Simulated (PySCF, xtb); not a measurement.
MoOF4, SMILES [O]=[Mo]([F])([F])([F])[F], multiplicity 1. Both levels are run on a trigonal bipyramid with O axial (C3v), a local minimum at each; the known gas-phase molecule is instead a square pyramid with O at the apex (C4v).

Harmonic wavenumbers (cm⁻¹) from GFN2-xTB (xtb) at its own minimum, in rising order: 112, 112, 251, 251, 320, 337, 338, 455, 521, 521, 556, 1043.

Task: What does PBE-D3(BJ)/def2-SVP run with PySCF 2.14.0 give at its own minimum? (The exact figures need the calculation; the answer reports its results.)

Result: 64, 64, 215, 215, 302, 330, 330, 611, 695, 732, 732, 994. Paired by order, the mean absolute difference is 81 cm⁻¹ and the zero-point energies are 6.9 and 7.6 kcal/mol.
